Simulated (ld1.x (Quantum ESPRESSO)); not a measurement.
## What one change does to a pseudopotential (protactinium, TM)

| Item | Value |
| --- | --- |
| Element | protactinium |
| Generator | ld1.x (Quantum ESPRESSO) 7.5 |
| Type | norm-conserving Troullier–Martins (Kleinman–Bylander form) |
| Functional | PBEsol |
| Relativity | scalar-relativistic |
| Frozen core | [Rn] |
| Valence charge | 5 |
| Reference configuration | 5f2 6d1 7s2 7p0 |
| Partial waves | 7s (bound): rc 2.70 bohr; 7p (bound, empty): rc 3.75 bohr; 6d (bound): rc 3.95 bohr; 5f (bound): rc 1.20 bohr |
| Local potential | all-electron potential smoothed inside 2.40 bohr (lloc = -2) |
| Core correction | Bessel-smoothed model core inside 0.90 bohr |

Change: wave 6d (bound): rc 3.95 bohr becomes 6d (bound): rc 5.54 bohr.

Cutoffs: the cutoffs (Ry, on a coarse ladder) from which the occupation-weighted sum of valence levels, in a spherical-Bessel basis at the reference potential, stays within 10 and 1 mRy of its value at 400 Ry; they do not see the model core or the augmentation charge, which bear on the density cutoff. Errors are all-electron minus pseudo energies relative to the spin-unpolarised reference configuration.

**Question.** Predict the effect on cutoff, ghosts and configuration errors.

**Answer.** The potential gets neither clearly harder nor softer (110 Ry and 140 Ry → 110 Ry and 140 Ry); both files keep a bound ghost (p, s); of the 7 tests that both files solve, the error grows in 3 and shrinks in 4 by more than 15 % and 0.3 meV (median size 31.7 → 20.7 meV).

```tsv
quantity	base	changed
cutoff, loose	110 Ry	110 Ry
cutoff, tight	140 Ry	140 Ry
loose cutoff by channel (10 mRy a level)	s 8 Ry, d 8 Ry, f 110 Ry	s 8 Ry, d 6 Ry, f 110 Ry
bound ghosts	s, p	s, p
error for 5f2 6d1 7s1 7p0, meV [ΔE 6.63 eV]	-15	-21
error for 5f2 6d1 7s0 7p0, meV [ΔE 18.44 eV]	-69	-113
error for 5f2 6d0 7s0 7p0, meV [ΔE 36.29 eV]	-352	-163
error for 5f2 6d2 7s1 7p0, meV [ΔE 1.87 eV]	-16	+5.0
error for 5f2 6d1 7s1 7p1, meV [ΔE 3.13 eV]	-16	-20
error for 5f2 6d2 7s0 7p0, meV [ΔE 8.03 eV]	-32	-21
error for 5f2 6d0 7s2 7p0, meV [ΔE 5.41 eV]	-65	+0.2
```

 A true bound ghost makes a file unfit for plane-wave use even where its test errors are small: the radial tests pick states by their node count and pass the ghost by.

Run times: of two timed runs behind this, the shorter took 2.9 s of wall time and the longer 4.1 s, on one thread (processor not recorded).
